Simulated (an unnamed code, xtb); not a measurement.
Species: RuF₃ (charge 0, quartet). SMILES: [F][Ru]([F])[F]

Atoms: Ru1, F2, F3, F4. Bonds: Ru1-F2, Ru1-F3, Ru1-F4.

Optimised bond lengths (Å) and angles (degrees) at several levels: GFN1-xTB with xtb; GFN2-xTB with xtb; B3LYP-D3(BJ)/def2-TZVP with the unnamed code.

```json
[
 {"coordinate": "Ru1-F2", "GFN1-xTB": "1.777", "GFN2-xTB": "1.809", "B3LYP-D3(BJ)/def2-TZVP": "1.853"},
 {"coordinate": "Ru1-F3", "GFN1-xTB": "1.848", "GFN2-xTB": "1.897", "B3LYP-D3(BJ)/def2-TZVP": "1.869"},
 {"coordinate": "F2-Ru1-F3", "GFN1-xTB": "95.5", "GFN2-xTB": "100.9", "B3LYP-D3(BJ)/def2-TZVP": "98.6"},
 {"coordinate": "F2-Ru1-F4", "GFN1-xTB": "169.0", "GFN2-xTB": "157.8", "B3LYP-D3(BJ)/def2-TZVP": "162.9"}
]
```
